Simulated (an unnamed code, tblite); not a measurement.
Cost and result up the ladder for thioxanthone, `O=c1c2ccccc2sc2ccccc12` (23 atoms). Total charge 0; singlet. Geometry: PBE-D4/def2-SVP.

The unnamed code on 4 threads of Intel Xeon on a shared host; xTB runs through tblite on one thread. Times are rough, summed over both states, and most runs start from the orbitals of an earlier one. PBE0-D4/def2-SVP serves as the yardstick here, not as an exact answer. The other state is a triplet.

The xTB rows come from tblite. HOMO above LUMO, or a gap near zero within one spin, warns that the state may not be the lowest or that an electron is smeared out.

xTB has no spin-polarisation term.

```json
{"level": "PBE-D4/def2-SVP", "functions": "254", "vertical triplet (eV)": "2.65", "difference from PBE0-D4/def2-SVP (eV)": "-0.31", "remarks": "gap within one spin near zero (triplet)"}
{"level": "GFN1-xTB", "functions": "81", "vertical triplet (eV)": "2.76", "difference from PBE0-D4/def2-SVP (eV)": "-0.20", "remarks": "–"}
{"level": "PBE0-D4/def2-SVP", "functions": "254", "vertical triplet (eV)": "2.97", "difference from PBE0-D4/def2-SVP (eV)": "0.00", "remarks": "–"}
{"level": "GFN2-xTB", "functions": "73", "vertical triplet (eV)": "2.56", "difference from PBE0-D4/def2-SVP (eV)": "-0.41", "remarks": "–"}
```

Problem. Estimate how long each takes.

Solution. PBE-D4/def2-SVP 45 s; PBE0-D4/def2-SVP 1.7 min. On shared hardware such times vary by a factor of up to 3.

Wall time of the runs with 23 atoms in the input: PBE-D4/def2-SVP single point in the unnamed code (2 runs), 14 to 32 s each on 4 threads; PBE0-D4/def2-SVP single point in the unnamed code (2 runs), 25 to 79 s each on 4 threads. They ran on Intel Xeon at 2.5 GHz. The machines were shared, so the times are rough. The unnamed code was a development build.
